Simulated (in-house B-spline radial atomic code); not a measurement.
Atomic self-consistent-field run: the radon ion Rn⁶⁺. Computed with an all-electron radial atomic-structure program (B-spline basis): scalar-relativistic (X2C) LDA exchange-only, spin-polarised, spherical fractional occupations, Fermi nucleus of rms radius 5.6915 fm.

Command:
```bash
python run_scf.py task.json out
```
Settings (nuclear radius in fm, mass in u):
```
Z                86
configuration    [Xe] 4f14 5d10 6s2
hamiltonian      x2c
method           lda,
spin_polarised   True
nucleus          fermi
rms_radius       5.6915
atomic_mass      222.01758
speed_of_light   137.035999084
```

Output (hartree, bohr):
```
 radial grid: 68 intervals, B-splines of order 8, outer radius 28.6567 bohr

 iter        energy (Eh)    residual
    1      -23524.363620    1.06e+00
    2      -23530.021195    3.46e-01
    3      -23532.208833    7.98e-02
    4      -23532.317995    2.37e-02
    5      -23532.327790    9.96e-03
    6      -23532.329709    8.84e-04
    7      -23532.329717    3.35e-04
    8      -23532.329719    8.91e-06
    9      -23532.329719    5.32e-07

 total energy                    -23532.32972
 kinetic                           27911.3117
 electron-nucleus                 -59821.7727
 Hartree                            8783.1455
 exchange-correlation               -405.0143

 orbital      occ     eigenvalue          <r>       <r^2>       <1/r>       r_max
 1s up      1.000     -3606.9397     0.014157 0.000286305     123.723    0.008095
 1s down    1.000     -3606.9397     0.014157 0.000286305     123.723    0.008095
 2s up      1.000      -658.7815    0.0623524  0.00467479     29.3377     0.05326
 2s down    1.000      -658.7815    0.0623524  0.00467479     29.3377     0.05326
 2p up      3.000      -562.9254    0.0572662  0.00403192     22.6428     0.04413
 2p down    3.000      -562.9254    0.0572662  0.00403192     22.6428     0.04413
 3s up      1.000      -163.5014     0.162692   0.0304358     10.4462      0.1511
 3s down    1.000      -163.5014     0.162692   0.0304358     10.4462      0.1511
 3p up      3.000      -136.2345     0.164993   0.0316929       8.696      0.1515
 3p down    3.000      -136.2345     0.164993   0.0316929       8.696      0.1515
 3d up      5.000      -108.4542     0.150547   0.0265192     7.96005      0.1237
 3d down    5.000      -108.4542     0.150547   0.0265192     7.96005      0.1237
 4s up      1.000       -40.8714     0.356926    0.143975     4.38041      0.3383
 4s down    1.000       -40.8714     0.356926    0.143975     4.38041      0.3383
 4p up      3.000       -31.8765     0.380674    0.164803     3.74099      0.3572
 4p down    3.000       -31.8765     0.380674    0.164803     3.74099      0.3572
 4d up      5.000       -21.5450       0.3991    0.183689     3.32603      0.3628
 4d down    5.000       -21.5450       0.3991    0.183689     3.32603      0.3628
 5s up      1.000        -9.8859     0.768446    0.660872     1.85778      0.7202
 5s down    1.000        -9.8859     0.768446    0.660872     1.85778      0.7202
 5p up      3.000        -7.2229     0.865609    0.842283     1.56721      0.7981
 5p down    3.000        -7.2229     0.865609    0.842283     1.56721      0.7981
 4f up      7.000       -10.4848     0.407328    0.196441     2.95044      0.3205
 4f down    7.000       -10.4848     0.407328    0.196441     2.95044      0.3205
 5d up      5.000        -4.1722      1.05823     1.27442      1.2419       0.933
 5d down    5.000        -4.1722      1.05823     1.27442      1.2419       0.933
 6s up      1.000        -3.0865      1.68683     3.15763    0.785644       1.576
 6s down    1.000        -3.0865      1.68683     3.15763    0.785644       1.576
```

Cost of the run: 0.5 s on 1 thread of Arm Neoverse N1 (shared host).

One-electron X2C: radii and densities carry no picture-change correction, so inner-shell <1/r> comes out high (for 1s by about 2 % at Z = 33, 5 % at 54, 10 % at 75, 30 % at 118) and <r> low.
